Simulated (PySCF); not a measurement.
CHOS, charge +1, singlet, geometry from GFN2-xTB; CCSD/6-31G (PySCF).

This input is right and runs as meant.

The PySCF input:
```python
from pyscf import gto, scf, cc

mol = gto.M(
    atom='''
O    -1.559448   -0.239176    0.380886
C    -0.384527   -0.020327    0.121879
S     1.057372    0.108965   -0.296749
H    -2.135197    0.291930    0.969628
''',
    basis='6-31g',
    charge=1,
    spin=0,
    verbose=5,
)

mf = scf.RHF(mol)
mf.kernel()

mycc = cc.CCSD(mf)
mycc.kernel()
print('E(CCSD) = %.10f' % mycc.e_tot)
mf.analyze()
```

It converges to -510.67000 Eh.

Edit:
```diff
     spin=0,
+    max_memory=4,
 )
```

Task: What happens when this is run?

Result: max_memory was typed in GB, but PySCF reads MB. The program accepts it and gives the same energy as the correct input, -510.67000 Eh, so here the slip does no harm.

Edit:
```diff
     atom='''
-O    -1.559448   -0.239176    0.380886
-C    -0.384527   -0.020327    0.121879
-S     1.057372    0.108965   -0.296749
-H    -2.135197    0.291930    0.969628
+O    -1.55944818   -0.23917576    0.38088567
+C    -0,38452733   -0.02032705    0.12187927
+S     1.05737168    0.10896489   -0.29674929
+H    -2.13519739    0.29193014    0.96962766
 ''',
```

Task: Predict the outcome of the edited job.

Result: A coordinate of atom 2 has a decimal comma. The run doesn't converge: `CCSD not converged`.

Edit:
```diff
     basis='6-31g',
-    charge=1,
     spin=0,
```

Task: What happens when this is run?

Result: The charge was left out. The program stops before any SCF cycle: `RuntimeError: Electron number 31 and spin 0 are not consistent`.

Edit:
```diff
 mf = scf.RHF(mol)
-mf.kernel()
+mf.kernel
+print('E =', mf.e_tot)
 print('E(CCSD) = %.10f' % mycc.e_tot)
-mf.analyze()
```

Task: What happens when this is run?

Result: mf.kernel was named but not called. The script prints E = 0, as no SCF has run by then; the correlated step runs the SCF itself and ends at -510.67000 Eh, so the printed SCF energy alone is wrong.
